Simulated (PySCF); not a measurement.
# Polonium: a sound run and one with changed settings

Sound run: Po [Xe] 4f14 5d10 6s2 6p4, Po+ [Xe] 4f14 5d10 6s2 6p3. Computed with PySCF 2.14 in aug-cc-pVDZ-PP with ECP60MDF, with a scalar-relativistic core potential. The sound run starts from symmetry-adapted Hartree-Fock orbitals and uses a fine grid where one is needed.

Changed run: initial guess atom, at most 5 SCF cycles. This setting is unsound on purpose.

| species | method | sound run (hartree) | changed run (hartree) | converged |
| --- | --- | --- | --- | --- |
| Po | UHF | -236.72011 | -236.72011 | no |
| Po | PBE | -237.80424 | -237.80424 | no |
| Po | M06-L | -237.90113 | -237.90113 | no |
| Po+ | UHF | -236.45417 | -236.45417 | no |
| Po+ | PBE | -237.50015 | -237.50015 | no |
| Po+ | M06-L | -237.59421 | -237.59421 | no |

The SCF was stopped early; the energies are upper bounds that still move, and correlated levels were skipped or rest on poor orbitals.

Time and hardware: 14 of the runs behind this (PySCF; 6 unconverged or failed) lasted 0.05 to 0.58 s of wall time each (median 0.27 s), on one thread of AMD EPYC 9R45. The hosts were shared with other jobs, which can slow a run. Work shared with other runs, such as the integrals, isn't counted.
